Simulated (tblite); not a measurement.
Input of a run (GFN2-xTB geometry optimisation, gas phase (tblite 0.8.0)), started from a force field or distance geometry:
```
{"job": {"kind": "relax", "xc": "GFN2-xTB", "basis": "xTB"}, "charge": 0, "multiplicity": 1}
C     -2.097200    -1.655900    -0.034800
C     -2.980600    -0.677300     0.189200
C     -2.641000     0.739200     0.265400
C     -1.228900     1.123300     0.037600
C     -0.311500    -0.026700    -0.201800
C      1.121700     0.258400    -0.437900
C      2.086800    -0.877100    -0.221100
C      3.087400     0.205700     0.233000
C      1.847000     0.958800     0.721600
C     -0.713200    -1.288100    -0.241600
H     -2.387900    -2.705300    -0.075300
H     -4.033200    -0.963400     0.360500
H     -3.234000     1.223000    -0.571600
H     -3.022100     1.224100     1.175500
H     -0.814100     1.659700     0.936600
H     -1.136400     1.795000    -0.815700
H      1.329700     0.754500    -1.420500
H      1.863500    -1.557200     0.631100
H      2.393500    -1.366400    -1.152600
H      3.777600    -0.125100     1.014600
H      3.535200     0.753400    -0.639300
H      1.582300     0.555200     1.737400
H      1.918900     2.060200     0.660800
H      0.044600    -2.048100    -0.442200
```

Output (eV, eV/Å):
```
step      E/eV     max force
  0    -774.90765    2.753
  1    -775.19029    0.998
  2    -775.29109    0.656
  3    -775.38579    0.642
  4    -775.42688    0.563
  5    -775.45943    0.421
  6    -775.48201    0.323
  7    -775.49838    0.275
  8    -775.50931    0.248
  9    -775.51828    0.221
 10    -775.52659    0.207
 11    -775.53495    0.236
 12    -775.54425    0.280
 13    -775.55368    0.223
 14    -775.56092    0.186
 15    -775.56571    0.133
 16    -775.56899    0.144
 17    -775.57197    0.141
 18    -775.57545    0.138
 19    -775.57945    0.151
 20    -775.58343    0.158
 21    -775.58675    0.109
 22    -775.58935    0.106
 23    -775.59170    0.119
 24    -775.59388    0.117
 25    -775.59578    0.101
 26    -775.59749    0.094
 27    -775.59902    0.084
 28    -775.60027    0.076
 29    -775.60124    0.057
 30    -775.60209    0.066
 31    -775.60301    0.075
 32    -775.60400    0.083
 33    -775.60494    0.080
 34    -775.60578    0.075
 35    -775.60658    0.063
 36    -775.60734    0.057
 37    -775.60792    0.048
 38    -775.60833    0.048
 39    -775.60870    0.057
 40    -775.60915    0.057
 41    -775.60962    0.043
 42    -775.60999    0.037
 43    -775.61022    0.027
 44    -775.61040    0.025
 45    -775.61057    0.025
 46    -775.61073    0.025
 47    -775.61087    0.025
 48    -775.61103    0.030
 49    -775.61122    0.033
 50    -775.61144    0.033
 51    -775.61165    0.030
 52    -775.61187    0.035
 53    -775.61215    0.041
 54    -775.61257    0.045
 55    -775.61312    0.053
 56    -775.61371    0.059
 57    -775.61433    0.061
 58    -775.61507    0.061
 59    -775.61608    0.068
 60    -775.61745    0.095
 61    -775.61914    0.098
 62    -775.62102    0.086
 63    -775.62294    0.089
 64    -775.62450    0.117
 65    -775.62576    0.163
 66    -775.62823    0.094
 67    -775.63130    0.123
 68    -775.63323    0.186
 69    -775.63557    0.105
 70    -775.63767    0.080
 71    -775.63892    0.082
 72    -775.64006    0.071
 73    -775.64123    0.063
 74    -775.64244    0.060
 75    -775.64362    0.068
 76    -775.64478    0.069
 77    -775.64594    0.069
 78    -775.64723    0.077
 79    -775.64806    0.143
 80    -775.65032    0.119
 81    -775.65250    0.100
 82    -775.65622    0.130
 83    -775.65824    0.096
 84    -775.66092    0.095
 85    -775.66472    0.129
 86    -775.66772    0.110
 87    -775.66911    0.089
 88    -775.67068    0.098
 89    -775.67199    0.077
 90    -775.67411    0.078
 91    -775.67614    0.067
 92    -775.67832    0.086
 93    -775.67986    0.093
 94    -775.68237    0.112
 95    -775.68516    0.103
 96    -775.68782    0.083
 97    -775.68944    0.149
 98    -775.69061    0.081
 99    -775.69152    0.099
100    -775.69267    0.084
101    -775.69384    0.045
102    -775.69454    0.044
103    -775.69481    0.031
104    -775.69517    0.028
105    -775.69535    0.031
106    -775.69552    0.024
107    -775.69565    0.031
108    -775.69577    0.024
109    -775.69588    0.019
110    -775.69598    0.023
111    -775.69607    0.023
112    -775.69616    0.023
113    -775.69626    0.019
114    -775.69637    0.019
115    -775.69645    0.019
116    -775.69651    0.018
117    -775.69658    0.018
118    -775.69666    0.017
119    -775.69674    0.017
120    -775.69682    0.018
121    -775.69690    0.018
122    -775.69699    0.024
123    -775.69708    0.018
124    -775.69715    0.017
125    -775.69721    0.015
126    -775.69725    0.013
127    -775.69728    0.011
128    -775.69730    0.009
```

Question: Summarise the run.

Answer: The energy falls by 18.2 kcal/mol over 128 L-BFGS steps, the largest force on an atom goes from 2.75 to 0.009 eV/Å, and the atoms move by 0.417 Å rms after alignment. The bond that changes most is C3–C4 (both ends allylic carbon), which lengthens by 0.046 Å. Bonds longer at the end by more than 0.005 Å: 7 of 25; shorter: 15. Among the angles that change most is H20–C8–H21, from 116.8° to 108.9°. Among the dihedrals that turn most is C2–C3–C4–H16, from 120° to 169°. The energy never rose by more than 1e-5 eV on the way. The first step brought 36 % of the lowering.

Question: What are the final bond lengths?

Answer: C1=C2 1.331 Å, C2–C3 1.501 Å, C3–C4 1.527 Å, C4–C5 1.509 Å, C5–C6 1.494 Å, C6–C7 1.540 Å, C7–C8 1.535 Å, C8–C9 1.535 Å, C5=C10 1.335 Å, C1–C10 1.450 Å, C6–C9 1.545 Å, C1–H11 1.080 Å, C2–H12 1.080 Å, C3–H13 1.097 Å, C3–H14 1.091 Å, C4–H15 1.097 Å, C4–H16 1.091 Å, C6–H17 1.096 Å, C7–H18 1.088 Å, C7–H19 1.088 Å, C8–H20 1.088 Å, C8–H21 1.088 Å, C9–H22 1.088 Å, C9–H23 1.088 Å, C10–H24 1.080 Å. Numbering counts from 1 in the input's order; the species is `C1=CCCC(C2CCC2)=C1`.

Hardware: one thread of an Arm Neoverse V1 (shared host). Cost: 1.1 s.

Its GFN2-xTB frequencies are all real (lowest 44 cm⁻¹). The numbers are those of one conformer.

All values are computed, not measured.
